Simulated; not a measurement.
Neutral niobium, 41 electrons, occupied as [Kr] 4d4 5s1 (the NIST ground configuration). Calculated with a radial shooting solver on a logarithmic mesh with Libxc functionals: scalar-relativistic Kohn-Sham, LDA (Slater exchange, Perdew-Wang correlation), spin-polarised, spherical densities, point nucleus; open shells are filled with parallel spins first (spin-orbit coupling, left out, can overturn this in heavy ions).

X-ray form factor f0, the Fourier transform of the density (f0(0) = 41):

| sin(theta)/lambda (1/angstrom) | f0 (electrons) |
|---|---|
| 0.05 | 40.004 |
| 0.1 | 37.640 |
| 0.15 | 34.903 |
| 0.2 | 32.277 |
| 0.25 | 29.874 |
| 0.3 | 27.713 |
| 0.4 | 24.112 |
| 0.5 | 21.346 |
| 0.6 | 19.138 |
| 0.8 | 15.502 |
| 1 | 12.416 |
| 1.25 | 9.448 |
| 1.5 | 7.531 |
| 2 | 5.675 |

Timing: the run behind this took 0.27 s of wall time on one thread (processor not recorded).
